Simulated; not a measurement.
Consider the redistribution: `C[O][SnH]([F])[O]C` + `CN[SiH](O)Br` → `C[NH][SnH]([F])[O]C` + `CO[SiH](O)Br`.

Computed with an electronic-structure code on PBE0-D4/def2-TZVP structures; ΔE is electronic, products minus reactants. CCSD(T)/CBS is the MP2 limit (def2-TZVPP, def2-QZVPP) plus CCSD(T) − MP2 in def2-TZVPP, frozen cores. DFT in def2-TZVPP. B3LYP here is the variant with VWN-RPA as its local correlation; programs differ in this. def2 core potentials past Kr. For Br, Sn outer-core shells are correlated without core-valence functions, which leaves a few kJ/mol of doubt a bond. Scalar relativity is left out up to krypton. Each species was taken in one conformer, which may not be the lowest.

| level | ΔE (kcal/mol) | difference from CCSD(T)/CBS |
| --- | --- | --- |
| PBE-D4 | -4.5 | 1.1 |
| r2SCAN-D4 | -5.0 | 0.6 |
| PBE0-D4 | -5.2 | 0.4 |
| B3LYP-D4 | -5.3 | 0.3 |
| ωB97X-V | -5.2 | 0.4 |
| ωB97M-V | -5.5 | 0.1 |
| B2PLYP | -5.5 | 0.1 |
| PBE | -4.5 | 1.1 |
| r2SCAN | -5.1 | 0.5 |
| PBE0 | -5.2 | 0.4 |
| B3LYP | -5.3 | 0.3 |
| HF/def2-TZVPP | -6.2 | -0.6 |
| MP2/def2-TZVPP | -6.0 | -0.4 |
| SCS-MP2/def2-TZVPP | -5.8 | -0.2 |
| CCSD/def2-TZVPP | -6.1 | -0.5 |
| CCSD(T)/def2-TZVPP | -5.9 | -0.3 |
| HF/def2-QZVPP | -6.1 | -0.5 |
| MP2/def2-QZVPP | -5.8 | -0.2 |
| SCS-MP2/def2-QZVPP | -5.6 | 0.0 |
| HF/CBS(def2) | -6.0 | -0.4 |
| MP2/CBS(def2) | -5.7 | -0.1 |
| CCSD/CBS(def2) | -5.7 | -0.1 |
| CCSD(T)/CBS | -5.6 | 0 |

Largest T1 diagnostic among the species: 0.014.

CCSD(T)/CBS has its own doubt, a few kJ/mol and more with outer-core shells, so smaller differences from it don't rank the levels.

Wall times of runs on species here (10 to 14 atoms): PBE-D4/def2-TZVPP single point (4 runs), 2.9 to 4.8 s each on 2 threads, plus one NVIDIA H100 GPU for 2 of the runs; PBE0-D4/def2-TZVP relaxation (4 runs), 20 to 56 s each on one NVIDIA H100 GPU, with 2 threads. The processor was AMD EPYC 7R13. The hosts and some GPUs were shared with other jobs. The program was a development build.
